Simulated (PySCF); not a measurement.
# Cu(CNMe)Br: computed shieldings and shifts

Cu(CNMe)Br, C2H3BrCuN, point group C3v.

Bonds: Cu1-C2 1.832 Å, Cu1-Br8 2.227 Å, C2-N3 1.165 Å, N3-C4 1.406 Å. C4 carries H5, H6, H7.

GIAO calculations in PySCF 2.14.0 with density-fitted response routines on the PBE0-D3(BJ)/def2-SVP structure: isolated species, non-relativistic, equivalent atoms averaged; basis pcSseg-1 (pcSseg-2 on Cu).

Problem. Give the isotropic shieldings (ppm) with B3LYP, PBE, PBE0.

Solution. 
| atoms | environment | B3LYP | PBE | PBE0 |
| --- | --- | --- | --- | --- |
| Br8 | bromine bonded to Cu | 2876 | 2783 | 2921 |
| Cu1 | Cu bonded to C, Br | 956 | 770 | 1001 |
| N3 | nitrogen bonded to 2 C | 100.6 | 111.8 | 102.5 |
| C2 | carbon bonded to Cu, N | 37.2 | 48.1 | 40.6 |
| C4 | carbon bonded to N, 3 H | 153.1 | 154.1 | 158.1 |
| H5/H6/H7 | hydrogen on a carbon bonded to N | 28.05 | 27.90 | 27.93 |
| HOMO–LUMO gap (eV) | – | 4.82 | 3.32 | 5.32 |

Problem. And the chemical shifts, against references computed in the same way?

Solution. 
```tsv
atoms	nucleus, reference	B3LYP	PBE	PBE0
Br8	79Br, HBr	-332	-231	-336
N3	15N, NH3	163.0	153.2	163.1
C2	13C, TMS	142.1	131.9	143.8
C4	13C, TMS	26.1	25.9	26.3
H5/H6/H7	1H, TMS	3.34	3.29	3.34
```

Problem. Which part of the shielding of Br8 depends on the functional?

Solution. Diamagnetic: B3LYP 3123, PBE 3123, PBE0 3123 ppm; paramagnetic: B3LYP -247, PBE -340, PBE0 -203 ppm. The diamagnetic part, set mainly by inner electrons, hardly moves; the paramagnetic part goes with low-lying magnetically allowed excitations and carries the spread.

Problem. What couplings does PBE/pcJ-1 (pcSseg-1 on Br, pcSseg-1 on Cu) give?

Solution. 1J(C4,H5) = 137.9, 1J(C2,N3) = -29.9, 1J(N3,C4) = -14.4, 2J(H5,H6) = -14.5, 2J(N3,H5) = 2.4, 3J(C2,H5) = 3.3 Hz (averaged over equivalent pairs; isotopes 13C, 1H, 15N).

Relativistic effects, spin–orbit coupling among them, are left out; they matter for Br and for the light atoms bonded to it. Experimental scales use liquid or dissolved standards, which lie at an offset from isolated NH3 (liquid NH3: subtract about 20 ppm). Unscaled 15N shifts of sp2 nitrogen come out 20 to 40 ppm too high even then.

Run times: 4 timed runs behind this (inputs of 8 atoms) took 19 to 32 s of wall time each, on one thread of Intel Xeon Platinum 8488C. For example: B3LYP/pcSseg-1 Cu:pcSseg-2 NMR shielding, 19 s; PBE/pcSseg-1 Cu:pcSseg-2 NMR shielding, 28 s; PBE0/pcSseg-1 Cu:pcSseg-2 NMR shielding, 30 s. This isn't a like-for-like benchmark. The hosts were shared with other jobs.
